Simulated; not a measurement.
Harmonic frequencies (cm⁻¹) at PBE0-D4/def2-TZVP from the program: 89, 138, 172, 187, 264, 365, 506, 529, 685, 764, 845, 920, 985, 1028, 1075, 1092, 1162, 1219, 1345, 1398, 1470, 1482, 1495, 1796, 3042, 3055, 3112, 3124, 3126, 3210.

(1) Which molecule is it?
A. `C=C1B(Cl)C1C`
B. `B[SiH2]N[SiH2]F`
C. `B/C=C(\Cl)C=C`
D. `C=C=C(C)BCl`

## Answers

(1) A.

Wall-clock times of runs on species here: PBE0-D4/def2-TZVP vibrational analysis (4 runs), 2 to 4 min each. They ran on 4 threads of Arm Neoverse V2 (where recorded). Some shared hosts; development build.
